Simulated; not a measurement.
Results of a calculation; reference values are marked as such.
At3+, 82 electrons, occupied as [Hg] 6p1 6d1 (not the ground configuration). Level of theory: Dirac Kohn-Sham, PBEsol, spin-unpolarised, spherical densities, point nucleus; open shells are shared between the two j in proportion to 2j + 1 (a radial shooting solver on a logarithmic mesh with Libxc functionals).

Radial electron density D(r) = 4 pi r^2 rho(r):

r (bohr)  D(r) (e/bohr)
0.003255          66.41
0.00379           76.94
0.004447          88.44
0.005177          99.21
0.006027          109.2
0.007073          117.9
0.008234          123.8
0.009585          126.6
0.01125           126.1
0.0131            122.7
0.01524           117.8
0.01789           113.2
0.02083           111.9
0.02425           115.7
0.02845           125.9
0.03312           139.7
0.03856           153.0
0.04525           160.8
0.05268           158.5
0.06133           147.5
0.07197           133.9
0.08378           128.3
0.09832           135.0
0.1145            147.7
0.1333            153.2
0.1564            140.6
0.182             115.5
0.2119            94.17
0.2487            90.12
0.2895            99.74
0.3371            105.3
0.3955            93.78
0.4605            70.45
0.5361            48.31
0.6291            35.16
0.7323            30.51
0.8526            27.40
1                 22.19
1.165             16.04
1.356             10.59
1.591             6.541
1.852             4.124
2.174             2.535
2.531             1.570
2.946            0.9454
3.457            0.5277
4.025            0.2769
4.686            0.1249
5.499           0.04277
6.401           0.01151
7.452          0.002165
8.745         0.0002370

D(r) has 4 maxima, at r = 0.0101, 0.0471, 0.131, 0.332 bohr, and minima at 0.0202, 0.0838, 0.237 bohr, inside which lie 2.04, 11.03, 30.16 electrons.

The calculation behind this took 0.24 s (wall time) on one thread (processor not recorded).
